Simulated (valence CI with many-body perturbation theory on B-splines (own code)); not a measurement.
# E1 transitions of Sg IV

Calculated by configuration interaction combined with many-body perturbation theory (CI+MBPT): three valence electrons over a frozen Dirac-Fock core [Rn] 5f14, radial functions for each j: 7 s, 7 p, 8 d, 6 f, 4 g, 1 h, with the one-electron correlation potential Σ1 (screened to all orders), the two-electron term Σ2, the three-electron term Σ3, Breit, model QED; selected single and double excitations, second order for the rest (own B-spline code, finite nucleus).

No measured spectrum was set against this ion. As an estimate, terms of the open shell hold to 2 to 4 % of their energy, and close levels can change places; different configurations can be misplaced against each other by 1,000 to 8,000 cm⁻¹. The list stops below the first excitations out of the core.

Lines 51 to 100 of 600 in falling wavelength, among levels below 170239 cm⁻¹, chosen from the strongest by gf and those to the six lowest levels. Wavelengths and rates use the calculated energies, so an error of 2000 cm⁻¹ moves a line at 1787 Å by 3.6 % and its rate by three times that or more. Electric multipoles are in the length gauge, E1 and E2 with the static RPA response of the core. Weak lines are less certain than strong ones. Lines between different terms over intervals too small for the method are left out, as are lines whose strength nearly cancels. Where a level lies close to another of its J and parity, the split of strength between their lines is uncertain. The highest levels of a list are the least certain.

Levels are named by their leading jj configuration (3d3/2^4 stands for four electrons in 3d with j = 3/2), which in mixed levels can hold well under half, so a name can repeat and another be missing. Letters in brackets count levels of one name in rising energy.

```csv
λ vac (Å),Upper,Lower,A (s⁻¹),S (a.u.) with core polarisation,S without
1787,(6d3/2^2 8s) J=5/2,(6d3/2^2 7p3/2) J=5/2 [a],1.14e+08,1.92e+00,1.94e+00
1787,(6d3/2 6d5/2 8s) J=7/2 [a],(6d3/2 6d5/2 7p3/2) J=5/2 [a],5.89e+07,1.33e+00,1.34e+00
1785,(6d5/2^2 7p1/2) J=9/2,(6d3/2 6d5/2^2) J=7/2 [b],1.05e+08,2.96e+00,3.97e+00
1784,(6d3/2 6d5/2 8s) J=7/2 [b],(6d3/2 6d5/2 7p3/2) J=5/2 [b],4.64e+07,1.04e+00,8.25e-01
1783,(6d3/2 6d5/2 8s) J=5/2 [a],(6d3/2 6d5/2 7p3/2) J=5/2 [a],3.30e+08,5.53e+00,5.66e+00
1773,(6d3/2 6d5/2 8s) J=7/2 [a],(6d3/2 6d5/2 7p3/2) J=9/2 [a],6.59e+08,1.45e+01,1.46e+01
1772,(6d3/2^2 8s) J=5/2,(6d3/2^2 7p3/2) J=3/2 [a],9.61e+07,1.58e+00,1.63e+00
1768,(6d3/2 6d5/2 8s) J=7/2 [a],(6d3/2 6d5/2 7p3/2) J=7/2 [a],1.98e+08,4.33e+00,4.39e+00
1765,(6d3/2 6d5/2 7p1/2) J=5/2 [b],(6d3/2 6d5/2 7s) J=5/2 [a],9.31e+07,1.52e+00,2.07e+00
1764,(6d3/2 7s 8s) J=3/2,(6d3/2 6d5/2 7p3/2) J=1/2 [a],9.21e+07,9.99e-01,1.06e+00
1764,(6d3/2 6d5/2 8s) J=5/2 [a],(6d3/2 6d5/2 7p3/2) J=7/2 [a],1.86e+08,3.03e+00,3.05e+00
1763,(6d3/2 6d5/2 8s) J=5/2 [b],(6d3/2 6d5/2 7p3/2) J=7/2 [b],2.94e+08,4.77e+00,4.77e+00
1762,(6d3/2^2 8s) J=1/2,(6d3/2^2 7p3/2) J=3/2 [b],5.26e+08,2.84e+00,2.81e+00
1759,(6d3/2^2 7p3/2) J=7/2 [b],(6d3/2 6d5/2^2) J=7/2 [b],7.26e+07,1.56e+00,2.08e+00
1757,(6d3/2 6d5/2 7p1/2) J=7/2 [b],(6d3/2 6d5/2^2) J=5/2 [a],1.08e+08,2.32e+00,3.14e+00
1756,(6d3/2^2 7p1/2) J=3/2,(6d3/2^2 7s) J=5/2,1.39e+08,1.49e+00,1.98e+00
1752,(6d3/2 6d5/2 7d3/2) J=9/2,(6d3/2 6d5/2 7p3/2) J=11/2,4.05e+07,1.08e+00,1.00e+00
1747,(6d3/2 6d5/2 8s) J=7/2 [b],(6d3/2 6d5/2 7p3/2) J=7/2 [c],1.36e+08,2.86e+00,3.29e+00
1742,(6d3/2 6d5/2 7p1/2) J=1/2,(6d3/2 6d5/2 7s) J=3/2,3.02e+08,1.58e+00,2.15e+00
1742,(6d3/2^2 8s) J=5/2,(6d5/2 7s 7p1/2) J=7/2,9.71e+07,1.52e+00,1.53e+00
1731,(6d3/2 6d5/2 7p1/2) J=7/2 [a],(6d3/2 6d5/2 7s) J=7/2 [a],1.83e+08,3.75e+00,5.05e+00
1730,(6d3/2 6d5/2 8s) J=5/2 [a],(6d3/2 6d5/2 7p3/2) J=3/2 [a],1.74e+08,2.67e+00,2.69e+00
1728,(6d3/2 7s 7p3/2) J=3/2 [a],(6d5/2^2 7s) J=5/2 [b],9.94e+07,1.01e+00,1.39e+00
1720,(6d3/2^2 7p1/2) J=1/2,(6d3/2^2 6d5/2) J=1/2,2.70e+07,1.36e-01,1.81e-01
1719,(6d3/2 6d5/2 7p3/2) J=9/2 [a],(6d5/2^2 7s) J=7/2,3.80e+07,9.53e-01,1.20e+00
1717,(6d3/2 6d5/2 7p1/2) J=5/2 [c],(6d3/2 6d5/2 7s) J=3/2,9.08e+07,1.36e+00,1.88e+00
1705,(6d3/2^2 7p1/2) J=5/2,(6d3/2^3) J=3/2,2.49e+08,3.66e+00,4.98e+00
1704,(6d3/2 7s 8s) J=3/2,(6d3/2 6d5/2 7p3/2) J=5/2 [a],9.02e+07,8.81e-01,8.13e-01
1702,(6d3/2 6d5/2 7p1/2) J=9/2,(6d3/2 6d5/2 7s) J=9/2,1.89e+08,4.59e+00,6.19e+00
1702,(6d3/2 6d5/2 7p1/2) J=7/2 [a],(6d3/2^2 6d5/2) J=9/2,7.32e+07,1.42e+00,2.00e+00
1700,(6d3/2 6d5/2 7p1/2) J=5/2 [c],(6d3/2 6d5/2 7s) J=5/2 [b],6.46e+07,9.41e-01,1.24e+00
1699,(6d3/2 6d5/2 8s) J=3/2,(6d3/2 6d5/2 7p3/2) J=1/2 [a],3.06e+08,2.96e+00,3.00e+00
1699,(6d3/2 6d5/2 7p1/2) J=5/2 [b],(6d3/2 6d5/2 7s) J=7/2 [a],2.02e+08,2.94e+00,3.97e+00
1694,(6d3/2^2 7p1/2) J=3/2,(6d3/2^2 7s) J=3/2,7.59e+07,7.29e-01,9.49e-01
1692,(6d3/2 7p1/2 7p3/2) J=5/2,(6d3/2 6d5/2 7p3/2) J=7/2 [b],9.66e+07,1.39e+00,1.39e+00
1689,(6d3/2^2 7d3/2) J=5/2,(6d3/2^2 7p3/2) J=5/2 [b],6.79e+07,9.68e-01,1.07e+00
1685,(6d5/2^2 7p1/2) J=5/2,(6d5/2^2 7s) J=5/2 [b],1.59e+08,2.26e+00,3.00e+00
1685,(6d3/2 7s 7p1/2) J=3/2 [a],(6d3/2^2 6d5/2) J=1/2,5.20e+07,4.91e-01,6.64e-01
1682,(6d3/2^2 7d3/2) J=7/2,(6d3/2^2 7p3/2) J=5/2 [b],4.46e+07,8.37e-01,9.34e-01
1679,(6d3/2 6d5/2 8s) J=5/2 [b],(6d3/2 6d5/2 7p3/2) J=7/2 [a],1.43e+08,2.00e+00,1.85e+00
1672,(6d3/2 6d5/2 7p1/2) J=7/2 [b],(6d3/2 6d5/2 7s) J=9/2,2.01e+08,3.71e+00,4.98e+00
1670,(6d3/2^2 7p3/2) J=7/2 [a],(6d5/2^2 7s) J=9/2,9.10e+07,1.67e+00,2.33e+00
1667,(6d3/2 7s 7p1/2) J=3/2 [a],(6d3/2^2 6d5/2) J=3/2,1.52e+07,1.39e-01,1.82e-01
1667,(6d3/2 6d5/2 7p1/2) J=3/2 [a],(6d3/2 6d5/2 7s) J=5/2 [a],2.15e+08,1.97e+00,2.70e+00
1665,(6d3/2^2 7d3/2) J=7/2,(6d3/2^2 7p3/2) J=7/2 [a],8.57e+07,1.56e+00,1.68e+00
1657,(6d3/2 6d5/2 7p1/2) J=3/2 [b],(6d3/2 6d5/2 7s) J=3/2,3.57e+08,3.20e+00,4.33e+00
1652,(6d3/2 6d5/2 7p1/2) J=7/2 [a],(6d3/2^2 6d5/2) J=7/2,8.92e+07,1.59e+00,2.19e+00
1648,(6d3/2 7p1/2 7p3/2) J=5/2,(6d5/2^2 7p1/2) J=5/2,6.65e+07,8.81e-01,1.09e+00
1644,(6d3/2^2 7d3/2) J=1/2,(6d3/2^2 7p3/2) J=3/2 [a],1.80e+08,7.87e-01,8.37e-01
1641,(6d5/2^2 7p1/2) J=1/2,(6d5/2^2 7s) J=1/2,3.85e+08,1.68e+00,2.29e+00
```

The calculation behind this took 2.6 min of wall time on one thread of Arm Neoverse V1. The host was shared, so the time is rough.
